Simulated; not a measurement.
Results of a calculation; reference values are marked as such.
Spin polarisation of the 7s1 shell in the actinium ion Ac2+. Start: [Rn] 7s(up 0.5, down 0.5); electrons of 7s are moved from spin down to spin up, other shells keep equal spins. Level of theory: scalar-relativistic Kohn-Sham, PBE, spin-polarised, spherical densities, finite nucleus; Fermi nuclear charge, rms radius of each element as measured or else 0.836 A^(1/3) + 0.57 fm (a radial shooting solver on a logarithmic mesh with Libxc functionals). Estimate the energy gained and the exchange splitting at a moment of 1 Bohr magnetons.

Answer. At moment 1 the spin-polarisation energy is -0.174 eV and the 7s exchange splitting 0.825 eV, that is 0.825 eV per Bohr magneton; E = -I m^2/4 would give I = 0.697 eV.

Run times: of two timed runs behind this, the shorter took 0.3 s of wall time and the longer 0.37 s, on one thread (processor not recorded).
